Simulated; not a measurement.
The numbers below are computed, except where a source is named.
Sn V, configuration [Ar] 3d10 4s2 4p5 4d10 4f1 (not the ground configuration). Level of theory: Dirac Kohn-Sham, AM05, spin-unpolarised, spherical densities, finite nucleus; open shells fill j = l - 1/2 first; Fermi nuclear charge, rms radius 4.6519 fm (a radial shooting solver on a logarithmic mesh with Libxc functionals).

Normalised radial functions P(r) = r R(r) (large component), r in bohr:

```
   r/bohr * 4s1/2, o 4f7/2 (the largest magnitude, 1.3, reaches the edge; | marks zero, & curves that meet)
 0.001787                             o *
 0.002384                             o *
 0.003205                             o  *
 0.004274                             o   *
 0.005701                             o    *
 0.007604                             o    *
  0.01014                             o     *
  0.01353                             o     *
  0.01804                             o     *
  0.02406                             o   *
  0.03235                             o *
  0.04315                          *  o
  0.05755                      *      o
  0.07676                   *         o
   0.1024                    *        o
   0.1365                           * o
   0.1821                             |o      *
   0.2429                             |o             *
   0.3266                             |  o       *
   0.4356                        *    |   o
   0.5809       *                     |     o
   0.7748  *                          |       o
    1.033         *                   |         o
    1.378                    *        |          o
    1.838                           * |           o
    2.452                             *           o
    3.297                             *         o
    4.397                             *     o
    5.864                             * o
    7.822                             *o
```

4s1/2: eigenvalue -185.32 eV, 3 radial nodes at r = 0.0364, 0.145, 0.403 bohr, <r> = 0.813 bohr, 90 % of the charge inside 1.17 bohr. 4f7/2 (empty): eigenvalue -20.605 eV, 0 radial nodes, <r> = 2.52 bohr, 90 % of the charge inside 4.09 bohr.

Timing: the run behind this took 0.13 s on one thread (processor not recorded).
